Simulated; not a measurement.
The titanium ion Ti19+, 3 electrons, occupied as [He] 2s1 (the NIST ground configuration).

Method: non-relativistic Kohn-Sham, TPSS, spin-polarised, spherical densities, point nucleus; open shells are filled with parallel spins first; meta-GGA in the generalised Kohn-Sham scheme; computed with a radial shooting solver on a logarithmic mesh with Libxc functionals.

Energy parts (hartree):
| part | energy |
|---|---|
| total | -522.46407 |
| kinetic | 522.40683 |
| electron-nucleus | -1066.55024 |
| Hartree | 37.29690 |
| exchange-correlation | -15.61756 |

Orbitals (lengths in bohr, moments of r in powers of bohr; r(max) is where P^2 peaks):
orbital  occ.  eigenvalue (hartree)   r(max)  <1/r>      <r^4>
1s up       1             -219.6414  0.04599  21.67  0.0001057
1s down     1             -219.4386  0.04602  21.66  0.0001054
2s up       1             -50.91595   0.2505  5.147    0.01557

The highest occupied level is 2s up at -1385.5 eV. For comparison, the ionisation energy in NIST's Atomic Spectra Database is 1425.3 eV (theoretical). In exact Kohn-Sham theory the highest level is minus the ionisation energy, but local and semilocal functionals leave it too shallow, through self-interaction and a potential that decays too fast; potentials with the right tail come closer. The spin density at the nucleus is 372.9 e/bohr^3 (1s 4.3, 2s 368.6), a Fermi contact field of 1.96e+04 T. The electron density at the nucleus is 6936 e/bohr^3. The density falls to 0.001 e/bohr^3 at r = 0.81 bohr. Spin moment in Bohr magnetons: 1. Summed over all electrons, <r^2> = 0.1103 bohr^2, which gives a Langevin (diamagnetic) susceptibility term of -0.0873 x 10^-6 cm^3/mol.

Cost: the run behind this took 0.35 s of wall time on one thread (processor not recorded).
